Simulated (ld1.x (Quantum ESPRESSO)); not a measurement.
## Scattering properties, PAW potential for Ni

nickel, PAW, made with ld1.x (Quantum ESPRESSO) 7.5 (PBE, scalar-relativistic). Core [Ne] 3s2, reference 3p6 3d8 4s2 4p0. Waves: 4s (bound): rcut 1.85, rcutus 2.45 bohr; 4s channel at 4.4 Ry: rcut 1.85, rcutus 2.45 bohr; 3p (bound): rcut 1.10, rcutus 1.35 bohr; 4p (bound, empty): rcut 1.10, rcutus 1.35 bohr; 3d (bound): rcut 0.75, rcutus 1.05 bohr; 3d channel at 0.65 Ry: rcut 0.75, rcutus 1.05 bohr. Local part: all-electron potential smoothed inside 1.75 bohr (lloc = -1). Core correction: a·sin(br)/r model core inside 1.00 bohr. Augmentation charge: BESSEL, radius 0.65 bohr.

The phase is arctan(r·u′/u) with u = r·R(r), unwrapped; energies in Ry, scanned from -7 to 5 Ry. A pole is an energy at which the radial function vanishes at the test radius. The pseudo phase is shifted by a multiple of π to meet the all-electron one at the reference energy, and phase errors are pseudo minus all-electron; the curves can meet again beyond the range given. Levels narrower than the energy grid can be missing from the lists of poles. n/a: not evaluated, since a narrow level or a reset projector energy made the automatic matching unsafe.

```tsv
channel	radius (bohr)	reference energy (Ry)	poles, all-electron	poles, pseudo	unbroken range about the reference energy with phases within 0.05 rad	phase error 1 Ry above the reference energy (rad)
s	2.65	-0.41	1.08	1.07	the whole range	-0.001
p	2.65	-0.09	2.09	2.09	n/a	n/a
d	2.65	-0.65	-0.57, 3.89	-0.57, 3.90	the whole range	+0.000
```

Phases in the d channel:

```json
{"E (Ry)": "-7.00", "all-electron": "1.430", "pseudo": "1.430"}
{"E (Ry)": "-6.48", "all-electron": "1.425", "pseudo": "1.425"}
{"E (Ry)": "-5.96", "all-electron": "1.419", "pseudo": "1.419"}
{"E (Ry)": "-5.44", "all-electron": "1.412", "pseudo": "1.412"}
{"E (Ry)": "-4.92", "all-electron": "1.404", "pseudo": "1.404"}
{"E (Ry)": "-4.40", "all-electron": "1.395", "pseudo": "1.395"}
{"E (Ry)": "-3.88", "all-electron": "1.384", "pseudo": "1.384"}
{"E (Ry)": "-3.36", "all-electron": "1.371", "pseudo": "1.371"}
{"E (Ry)": "-2.84", "all-electron": "1.355", "pseudo": "1.355"}
{"E (Ry)": "-2.32", "all-electron": "1.332", "pseudo": "1.332"}
{"E (Ry)": "-1.80", "all-electron": "1.300", "pseudo": "1.300"}
{"E (Ry)": "-1.28", "all-electron": "1.239", "pseudo": "1.239"}
{"E (Ry)": "-0.76", "all-electron": "0.661", "pseudo": "0.661"}
{"E (Ry)": "-0.24", "all-electron": "-1.835", "pseudo": "-1.835"}
{"E (Ry)": "0.28", "all-electron": "-1.985", "pseudo": "-1.985"}
{"E (Ry)": "0.80", "all-electron": "-2.220", "pseudo": "-2.220"}
{"E (Ry)": "1.32", "all-electron": "-2.880", "pseudo": "-2.880"}
{"E (Ry)": "1.84", "all-electron": "-3.963", "pseudo": "-3.963"}
{"E (Ry)": "2.36", "all-electron": "-4.395", "pseudo": "-4.395"}
{"E (Ry)": "2.88", "all-electron": "-4.563", "pseudo": "-4.562"}
{"E (Ry)": "3.40", "all-electron": "-4.653", "pseudo": "-4.653"}
{"E (Ry)": "3.92", "all-electron": "-4.715", "pseudo": "-4.715"}
{"E (Ry)": "4.44", "all-electron": "-4.767", "pseudo": "-4.766"}
{"E (Ry)": "4.96", "all-electron": "-4.819", "pseudo": "-4.817"}
```

The calculation behind this took 2.6 s of wall time on one thread (processor not recorded).
